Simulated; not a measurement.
Ce+, 57 electrons, occupied as [Xe] 4f2 5d1 (not the ground configuration). Method: scalar-relativistic Kohn-Sham, XLYP, spin-polarised, spherical densities, finite nucleus; open shells are filled with parallel spins first (spin-orbit coupling, left out, can overturn this in heavy ions); Fermi nuclear charge, rms radius 4.8771 fm; computed with a radial shooting solver on a logarithmic mesh with Libxc functionals.

Normalised radial functions P(r) = r R(r), r in bohr:

r	5d down
0.002882	0.0000
0.003355	0.0000
0.003906	0.0000
0.004547	0.0001
0.005252	0.0001
0.006114	0.0002
0.007117	0.0003
0.008286	0.0004
0.009569	0.0006
0.01114	0.0009
0.01297	0.0013
0.0151	0.0020
0.01758	0.0030
0.0203	0.0043
0.02363	0.0063
0.02751	0.0092
0.03203	0.0132
0.03699	0.0184
0.04306	0.0258
0.05013	0.0355
0.05835	0.0480
0.06793	0.0634
0.07846	0.0805
0.09134	0.1005
0.1063	0.1208
0.1238	0.1387
0.143	0.1501
0.1664	0.1521
0.1937	0.1390
0.2255	0.1073
0.2626	0.0559
0.3032	-0.0084
0.353	-0.0853
0.411	-0.1595
0.4784	-0.2158
0.5525	-0.2392
0.6433	-0.2220
0.7488	-0.1590
0.8718	-0.0562
1.015	0.0734
1.172	0.2057
1.364	0.3388
1.588	0.4503
1.849	0.5293
2.136	0.5703
2.486	0.5790
2.894	0.5574
3.37	0.5116
3.923	0.4460
4.53	0.3671
5.274	0.2740
6.14	0.1874
7.148	0.1169
8.255	0.0678
9.61	0.0339
11.19	0.0147

5d down (empty): eigenvalue -5.798 eV, 2 radial nodes at r = 0.298, 0.934 bohr, <r> = 3.21 bohr, 90 % of the charge inside 5.06 bohr.

Timing: the run behind this took 0.26 s (wall time) on one thread of Arm Neoverse V2. The host was shared, so the time is rough.
